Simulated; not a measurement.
Effect of the nuclear size on the berkelium ion Bk3+, [Rn] 5f8. All-electron calculation, Dirac Kohn-Sham, BLYP, spin-unpolarised, spherical densities, finite nucleus; open shells fill j = l - 1/2 first; Fermi nuclear charge, rms radius 5.82 fm. Program: a radial shooting solver on a logarithmic mesh with Libxc functionals. The rms radius is varied about that value; shifts are against it.

| rms radius (fm) | total energy shift (eV) | density at nucleus (e/bohr^3) | 1s1/2 shift (meV) | 2s1/2 shift (meV) | 5p1/2 shift (meV) | 6s1/2 shift (meV) | 6p1/2 shift (meV) | 5f7/2 shift (meV) | 7s1/2 (empty) shift (meV) |
|---|---|---|---|---|---|---|---|---|---|
| 5.0186 | -152 | 1.04e+07 | -57700 | -10300 | -13.5 | -36.3 | -2.04 | 3.00 | -6.18 |
| 5.5943 | -42.9 | 9.695e+06 | -16300 | -2910 | -3.84 | -10.3 | -0.579 | 0.849 | -1.75 |
| 5.8153 | 0 | 9.456e+06 | 0.000 | 0.000 | 0.000 | 0.000 | 0.000 | 0.000 | 0.000 |
| 6.0595 | 48.1 | 9.209e+06 | 18300 | 3260 | 4.32 | 11.5 | 0.651 | -0.952 | 1.96 |
| 7.1179 | 264 | 8.3e+06 | 101000 | 17900 | 23.9 | 63.2 | 3.60 | -5.24 | 10.8 |

Slopes of the eigenvalues against <r^2> in GHz/fm^2, as finite differences over the two radii next to the reference (eigenvalue slopes, not the field-shift constants of lines): 1s1/2 1540000, 2s1/2 275000, 5p1/2 364, 6s1/2 971, 6p1/2 54.9, 5f7/2 -80.3, 7s1/2 (empty) 165.

Time and hardware: 5 timed runs behind this needed 0.23 s of wall time each, on one thread (processor not recorded).
